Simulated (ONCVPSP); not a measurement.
**Scattering properties, ONCV potential for holmium (Ho)**

holmium (Ho), optimised norm-conserving Vanderbilt (ONCV), made with ONCVPSP 4.0.1 (revPBE, scalar-relativistic). Core [Kr] 4d10 5s2, reference 4f11 5p6 6s2. Waves: 6s: rc 2.75 bohr, ncon 4, nbas 7, qcut 2.7 1/bohr, 2 projectors, debl 1.8 Ha; 5p: rc 2.10 bohr, ncon 4, nbas 8, qcut 5.2 1/bohr, 2 projectors, debl 2.1 Ha; d scattering state at 0.08 Ha: rc 2.80 bohr, ncon 3, nbas 8, qcut 4 1/bohr, 2 projectors, debl 0.5 Ha; 4f: rc 0.80 bohr, ncon 5, nbas 10, qcut 25.9 1/bohr, 2 projectors, debl 0.7 Ha. Local part: polynomial inside 0.55 bohr (lpopt 5, dvloc0 -0.5 Ha). Core correction: none.

In the d channel the program set the typed energies aside and used -0.037, 0.463 Ha.

The phase is arctan(r·R′/R) of the radial function R(r), unwrapped; energies in Ha, scanned from -2 to 5 Ha. A pole is an energy at which the radial function vanishes at the test radius. The pseudo phase is shifted by a multiple of π to meet the all-electron one at the reference energy, and phase errors are pseudo minus all-electron; the curves can meet again beyond the range given. Levels narrower than the energy grid can be missing from the lists of poles.

For each channel, where are the poles, and over which energies does the pseudopotential scatter like the atom?

```tsv
channel	radius (bohr)	reference energy (Ha)	poles, all-electron	poles, pseudo	unbroken range about the reference energy with phases within 0.05 rad	phase error 1 Ha above the reference energy (rad)
s	2.79	-0.14	-1.82, 1.41	-1.74, 1.41	-1.7 to 3.0	-0.000
p	2.13	-0.95	-0.47	-0.47, 4.92	the whole range	-0.000
d	2.84	-0.04	0.41, 3.26	0.41, 3.48	below 4.1	+0.001
f	0.81	-0.11	3.78	3.78	the whole range	-0.000
```

Note: ghosts flagged at negative energy: s at -823.7 eV, s at -47.9 eV, p at -483.4 eV, d at -180.9 eV; GHOST(+) flagged for s at 47.1 eV. A true bound ghost makes a file unfit for plane-wave use.

Phases in the p channel:

```csv
E (Ha),all-electron,pseudo
-1.98,1.032,1.032
-1.62,0.666,0.665
-1.26,-0.565,-0.566
-0.90,-1.318,-1.318
-0.54,-1.543,-1.543
-0.18,-1.661,-1.661
0.18,-1.754,-1.754
0.54,-1.856,-1.856
0.90,-2.003,-2.003
1.26,-2.284,-2.284
1.62,-2.934,-2.936
1.98,-3.789,-3.793
2.34,-4.208,-4.212
2.70,-4.393,-4.397
3.06,-4.494,-4.499
3.42,-4.558,-4.564
3.78,-4.603,-4.610
4.14,-4.638,-4.647
4.50,-4.666,-4.678
4.86,-4.690,-4.708
```

Cost: the ONCVPSP run behind this took 4.7 s of wall time on one thread (processor not recorded).
